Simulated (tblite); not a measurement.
Start geometry of `C=CC[P@@](=O)(O)C(F)(F)F` from a force field or distance geometry (Å):
```
atom  x, y, z in Å
C1     2.5398   -0.0057   -0.6756
C2     1.4513   -0.7800   -0.5247
C3     0.4746   -0.6416    0.6040
P4    -1.1858   -0.3473   -0.0518
O5    -1.6828   -1.4631   -0.9307
O6    -2.0918   -0.3531    1.3142
C7    -1.2144    1.2856   -0.6768
F8    -2.5000    1.6062   -0.8536
F9    -0.6519    2.0815    0.2464
F10   -0.5408    1.3130   -1.8214
H11    3.2114   -0.1662   -1.5061
H12    2.7606    0.8045    0.0112
H13    1.2688   -1.5880   -1.2174
H14    0.7466    0.1753    1.2762
H15    0.4583   -1.5537    1.1903
H16   -3.0516   -0.3586    1.1444
```

What comes out of this run: GFN2-xTB geometry optimisation, gas phase in tblite 0.8.0?

```
atom  x, y, z in Å
C1     2.3500    0.1393   -0.6725
C2     1.4329   -0.7895   -0.4785
C3     0.4910   -0.7951    0.6838
P4    -1.1865   -0.4810    0.0304
O5    -1.7993   -1.4318   -0.8904
O6    -2.0742   -0.1652    1.3221
C7    -1.0591    1.2448   -0.7394
F8    -2.3003    1.7204   -0.9052
F9    -0.3986    2.1235    0.0219
F10   -0.4681    1.2368   -1.9328
H11    2.9989    0.1227   -1.5300
H12    2.4892    0.9536    0.0199
H13    1.2959   -1.5967   -1.1852
H14    0.7422   -0.0307    1.4190
H15    0.4580   -1.7757    1.1648
H16   -2.9797   -0.4665    1.2006
```

The energy falls by 0.669 eV over 104 L-BFGS steps, the largest force on an atom goes from 7.03 to 0.009 eV/Å, and the atoms move by 0.217 Å rms after alignment. The bond that changes most is P4–C7 (phosphoryl phosphorus to CF3 carbon), which lengthens by 0.145 Å. Bonds longer at the end by more than 0.005 Å: 3 of 15; shorter: 6. Among the angles that change most is O5–P4–C7, from 118.6° to 111.4°. Among the dihedrals that turn most is O5–P4–O6–H16, from -51° to -15°. Rotational constants go from 1500, 1047, 833.8 to 1394, 1132, 846.6 MHz. The orientation of the end geometry is arbitrary; only internal coordinates are fixed.

Its GFN2-xTB frequencies are all real (lowest 35 cm⁻¹). The numbers are those of one conformer. 3 starts were optimised and ended at 0.00, 1.56 and 1.81 kcal/mol (GFN2-xTB); the lowest of these is shown.

The numbers are calculated, not measured.

Wall times with 16 atoms in the input: GFN2-xTB harmonic vibrations run, 0.63 s; GFN2-xTB geometry optimisation, 0.76 s. They ran on one thread of Arm Neoverse V1. Each time covers all that its run computed. The hosts were shared with other jobs, which can slow a run.
